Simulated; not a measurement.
Spin polarisation of the 5f11 shell in the fermium ion Fm3+. Start: [Rn] 5f(up 5.5, down 5.5); electrons of 5f are moved from spin down to spin up, other shells keep equal spins. Method: non-relativistic Kohn-Sham, r2SCAN, spin-polarised, spherical densities, point nucleus; meta-GGA in the generalised Kohn-Sham scheme; computed with a radial shooting solver on a logarithmic mesh with Libxc functionals.

moment (Bohr magnetons)  E - E(0) (eV)  e(5f up) (eV)  e(5f down) (eV)  6p down minus up (eV)
0                                0.000        -43.504          -43.504                  0.000
0.75                            -0.125        -43.830          -43.165                  0.243
1.5                             -0.499        -44.146          -42.814                  0.486
2.25                            -1.123        -44.449          -42.452                  0.729
3                               -1.997        -44.741          -42.077                  0.973

At moment 3 the spin-polarisation energy is -1.997 eV and the 5f exchange splitting 2.665 eV, that is 0.888 eV per Bohr magneton; E = -I m^2/4 would give I = 0.888 eV.

Run times: 5 timed runs behind this needed 0.23 s of wall time each, on one thread (processor not recorded).
